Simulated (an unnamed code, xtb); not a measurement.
Species: 2,3-dihydro-1,4-diselenine, C$_{4}$H$_{6}$Se$_{2}$, net charge 0, singlet state. SMILES: C1C[Se]C=C[Se]1

Atoms: C1, C2, Se3, C4, C5, Se6, H7, H8, H9, H10, H11, H12. Bonds: C1-C2, C1-Se6, C1-H7, C2-Se3, C2-H8, Se3-C4, C4-C5, C4-H9, C4-H10, C5-Se6, C5-H11, C5-H12.

Optimised bond lengths (Å) and angles (degrees) at several levels: GFN-FF with xtb; GFN1-xTB with xtb; SVWN5/def2-TZVP with the unnamed code; r2SCAN/def2-TZVP with the unnamed code; B3LYP-D3(BJ)/def2-TZVP with the unnamed code.

```
coordinate  GFN-FF  GFN1-xTB  SVWN5/def2-TZVP  r2SCAN/def2-TZVP  B3LYP-D3(BJ)/def2-TZVP
----------  ------  --------  ---------------  ----------------  ----------------------
C1-C2        1.313     1.327            1.333             1.334                     ___
C1-Se6       1.887     1.881            1.874             1.890                     ___
C1-H7        1.076     1.083            1.095             1.085                     ___
Se3-C4       1.923     1.950            1.940             1.960                     ___
C4-C5        1.516     1.513            1.502             1.516                     ___
C4-H9        1.095     1.090            1.103             1.093                     ___
C4-H10       1.093     1.089            1.100             1.089                     ___
C5-Se6       1.923     1.950            1.940             1.960                     ___
C2-C1-Se6    125.9     129.1            129.4             129.5                     ___
C2-C1-H7     120.0     119.7            119.2             119.2                     ___
Se6-C1-H7    114.1     111.2            111.3             111.3                     ___
C1-Se6-C5    106.5     100.3             99.4              99.7                     ___
Se3-C4-C5    111.6     113.0            113.5             113.5                     ___
```

Problem. Some entries are withheld; supply them.

Solution. 
- C1-C2, B3LYP-D3(BJ)/def2-TZVP: 1.329
- C1-Se6, B3LYP-D3(BJ)/def2-TZVP: 1.902
- C1-H7, B3LYP-D3(BJ)/def2-TZVP: 1.083
- Se3-C4, B3LYP-D3(BJ)/def2-TZVP: 1.969
- C4-C5, B3LYP-D3(BJ)/def2-TZVP: 1.517
- C4-H9, B3LYP-D3(BJ)/def2-TZVP: 1.091
- C4-H10, B3LYP-D3(BJ)/def2-TZVP: 1.087
- C5-Se6, B3LYP-D3(BJ)/def2-TZVP: 1.969
- C2-C1-Se6, B3LYP-D3(BJ)/def2-TZVP: 129.5
- C2-C1-H7, B3LYP-D3(BJ)/def2-TZVP: 119.3
- Se6-C1-H7, B3LYP-D3(BJ)/def2-TZVP: 111.2
- C1-Se6-C5, B3LYP-D3(BJ)/def2-TZVP: 99.7
- Se3-C4-C5, B3LYP-D3(BJ)/def2-TZVP: 113.6
